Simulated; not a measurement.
Abridged output of a molecular run:

```
Functional definition: HF
1015 factors; integrals over basis functions are off by at most 1.5e-3 eV
mean field evaluation 1: about -7008.3702 eV, gradient 2.2e1 eV
mean field evaluation 2: about -7008.5131 eV, gradient 2.2e1 eV
mean field evaluation 4: about -7011.0887 eV, gradient 3.1e0 eV
mean field evaluation 8: about -7011.1744 eV, gradient 5.1e-1 eV
mean field evaluation 16: about -7011.1807 eV, gradient 2.8e-6 eV
mean field -7011.18067692 eV, -257.6561375280 hartree, gradient 2.8e-6 eV, S^2 0.762646; 0 other end points of the search recorded, 0 dependent functions left out
5 core orbitals not correlated: weight in the atoms' cores, before any rotation towards them, 1.000 or more for the frozen orbitals, at most 0.000 for the correlated occupied ones
reference -7011.18067692 eV, -257.6561375280 hartree; 15, 14 occupied and 80, 81 virtual orbitals, 1015 factors
second order -18.88677446 eV of doubles, -0.00000000 eV of singles
cycle   1  -19.57886320 eV  change   -6.9e-1 eV  update   9.9e-2
cycle   2  -20.06820410 eV  change   -4.9e-1 eV  update   3.0e-2
cycle   3  -20.19954752 eV  change   -1.3e-1 eV  update   1.8e-2
cycle   4  -20.20043328 eV  change   -8.9e-4 eV  update   7.2e-3
cycle   5  -20.19595857 eV  change    4.5e-3 eV  update   3.5e-3
cycle   6  -20.19707088 eV  change   -1.1e-3 eV  update   1.6e-3
cycle   7  -20.19699467 eV  change    7.6e-5 eV  update   6.5e-4
cycle   8  -20.19702301 eV  change   -2.8e-5 eV  update   2.8e-4
cycle   9  -20.19713515 eV  change   -1.1e-4 eV  update   1.1e-4
cycle  10  -20.19707252 eV  change    6.3e-5 eV  update   5.1e-5
cycle  11  -20.19709680 eV  change   -2.4e-5 eV  update   2.5e-5
cycle  12  -20.19710403 eV  change   -7.2e-6 eV  update   8.9e-6
perturbative correction -0.52479827 eV, -0.0192859808 hartree
Total energy: -7031.90257923 eV, -258.4176533920 hartree
Checks for a lower state left out: cluster_reference
```

Its atoms:

Cartesian coordinates in Å:
```
C -0.966 0.949 0.566
N 0.033 0.115 0.123
C -0.332 -0.826 -0.922
B 1.340 0.164 0.650
F 2.272 -0.672 0.180
H -0.740 1.664 1.341
H -1.949 0.869 0.129
H 0.529 -1.432 -1.192
H -1.134 -1.484 -0.576
H -0.681 -0.290 -1.809
H 1.628 0.942 1.509
```

(1) Which basis set was used?
A. cc-pV(T+d)Z
B. def2-QZVPP
C. def2-TZVPP
D. def2-SVP

(2) Write the keys of the input that set method, charge and spin (a neutral closed shell needs none for the last two).

Answers

(1) D. It gives 100 functions.

(2) 
```yaml
magnetization: {spin_polarized: true, initial_magnetization: 1}
correlation: {method: ccsd_t}
scf: {omitted_lower_state_checks: [cluster_reference]}
```

Wall-clock times of runs on this molecule (11 atoms): CCSD(T)/def2-SVP single point, 15 s; CCSD(T)/def2-TZVPP single point, 12 min. They ran on 4 threads (processor not recorded). The program was a development build.
